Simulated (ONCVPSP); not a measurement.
**Pu (Z = 94) ONCV: all-electron and pseudo phase curves**

- Element: plutonium (Pu)
- Generator: ONCVPSP 4.0.1
- Type: optimised norm-conserving Vanderbilt (ONCV)
- Functional: PBE
- Relativity: scalar-relativistic
- Frozen core: [Xe] 4f14 5d10
- Valence charge: 16
- Reference configuration: 5f6 6s2 6p6 7s1 7p1
- Partial waves: 6s+7s: rc 2.45 bohr, ncon 4, nbas 8, qcut 5.5 1/bohr, 2 projectors; 6p+7p: rc 2.85 bohr, ncon 3, nbas 6, qcut 5.4 1/bohr, 2 projectors; d scattering state at 0.24 Ha: rc 2.20 bohr, ncon 3, nbas 6, qcut 4.4 1/bohr, 1 projector; 5f: rc 1.10 bohr, ncon 4, nbas 7, qcut 9.9 1/bohr, 2 projectors, debl 2.1 Ha
- Local potential: polynomial inside 0.95 bohr (lpopt 5, dvloc0 -1 Ha)
- Core correction: polynomial model core, fcfact 0.45

In the d channel the program set the typed energies aside and used 0.050 Ha.

The phase is arctan(r·R′/R) of the radial function R(r), unwrapped; energies in Ha, scanned from -3 to 5 Ha. A pole is an energy at which the radial function vanishes at the test radius. The pseudo phase is shifted by a multiple of π to meet the all-electron one at the reference energy, and phase errors are pseudo minus all-electron; the curves can meet again beyond the range given. Levels narrower than the energy grid can be missing from the lists of poles.

**Question.** For each channel, where are the poles, and over which energies does the pseudopotential scatter like the atom?

**Answer.**

| channel | radius (bohr) | reference energy (Ha) | poles, all-electron | poles, pseudo | unbroken range about the reference energy with phases within 0.05 rad | phase error 1 Ha above the reference energy (rad) |
| --- | --- | --- | --- | --- | --- | --- |
| s | 2.48 | -0.18 | -1.73, 2.68 | -1.73, 2.46, 3.85 | below 2.8 | -0.003 |
| p | 2.90 | -0.06 | -0.74, 2.35 | -0.74, 2.27 | below 3.0 | -0.003 |
| d | 2.23 | 0.05 | 1.64 | 1.54 | below 2.3 | -0.007 |
| f | 1.12 | -0.13 | 4.25 | 4.25 | the whole range | +0.000 |

Note: ghosts flagged at negative energy: s at -443.7 eV, p at -205.7 eV, d at -96.4 eV; GHOST(+) flagged for s at 95.5 eV. A true bound ghost makes a file unfit for plane-wave use.

Phases in the f channel:

| E (Ha) | all-electron | pseudo |
| --- | --- | --- |
| -2.98 | 0.754 | 0.754 |
| -2.54 | 0.595 | 0.596 |
| -2.10 | 0.374 | 0.375 |
| -1.66 | 0.080 | 0.080 |
| -1.22 | -0.261 | -0.261 |
| -0.78 | -0.582 | -0.582 |
| -0.34 | -0.835 | -0.834 |
| 0.10 | -1.018 | -1.018 |
| 0.54 | -1.151 | -1.150 |
| 0.98 | -1.248 | -1.248 |
| 1.42 | -1.322 | -1.322 |
| 1.86 | -1.381 | -1.381 |
| 2.30 | -1.428 | -1.428 |
| 2.74 | -1.468 | -1.468 |
| 3.18 | -1.502 | -1.502 |
| 3.62 | -1.533 | -1.532 |
| 4.06 | -1.560 | -1.560 |
| 4.50 | -1.585 | -1.585 |
| 4.94 | -1.609 | -1.609 |

The phases are scanned on a grid, which can step over a narrow ghost, so a range of agreement may be shorter than given.

Cost: the ONCVPSP run behind this needed 7 s of wall time on one thread (processor not recorded).
